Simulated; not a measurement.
Molecule: K2 (charge +1, doublet). SMILES: [K][K+]
Geometry: optimised at B3LYP-D3(BJ)/def2-TZVP.

Property: vertical electron affinity (to the singlet state of charge +0; a negative value means that the extra electron is unbound and the number depends on the basis; each state is the SCF solution reached for its spin; for the singlet the Hartree-Fock reference is unstable and T1 is 0.025), in eV. Cores are frozen in the correlated levels unless marked. Open shells are spin-unrestricted. No spin-orbit coupling. Frozen are the shells of the preceding noble gas and the d and f shells that filled before the atom's block. The outer core of K, Ca and their heavier congeners is not correlated, a term that matters for these elements. Non-relativistic. 

```json
[
 {"level": "SVWN5/def2-TZVPD", "program": "unnamed code", "vertical electron affinity (eV)": "4.10"},
 {"level": "PBE/def2-TZVPD", "program": "unnamed code", "vertical electron affinity (eV)": "3.96"},
 {"level": "r2SCAN/def2-TZVPD", "program": "unnamed code", "vertical electron affinity (eV)": "3.65"},
 {"level": "B3LYP/def2-TZVPD", "program": "unnamed code", "vertical electron affinity (eV)": "3.99"},
 {"level": "PBE0/def2-TZVPD", "program": "unnamed code", "vertical electron affinity (eV)": "…"},
 {"level": "BHLYP/def2-TZVPD", "program": "unnamed code", "vertical electron affinity (eV)": "3.77"},
 {"level": "CAM-B3LYP/def2-TZVPD", "program": "unnamed code", "vertical electron affinity (eV)": "…"},
 {"level": "wB97M-V/def2-TZVPD", "program": "unnamed code", "vertical electron affinity (eV)": "…"},
 {"level": "wB97X-V/def2-TZVPD", "program": "unnamed code", "vertical electron affinity (eV)": "3.61"},
 {"level": "wB97X/def2-TZVPD", "program": "unnamed code", "vertical electron affinity (eV)": "3.72"},
 {"level": "CCSD/def2-SVPD", "program": "unnamed code", "vertical electron affinity (eV)": "…"},
 {"level": "CCSD/def2-TZVPPD", "program": "unnamed code", "vertical electron affinity (eV)": "3.60"},
 {"level": "CCSD/def2-QZVPPD", "program": "unnamed code", "vertical electron affinity (eV)": "3.61"}
]
```

Question: What belongs in the gaps?

Answer: 
- PBE0/def2-TZVPD, vertical electron affinity (eV): 3.82
- CAM-B3LYP/def2-TZVPD, vertical electron affinity (eV): 3.83
- wB97M-V/def2-TZVPD, vertical electron affinity (eV): 3.86
- CCSD/def2-SVPD, vertical electron affinity (eV): 3.56
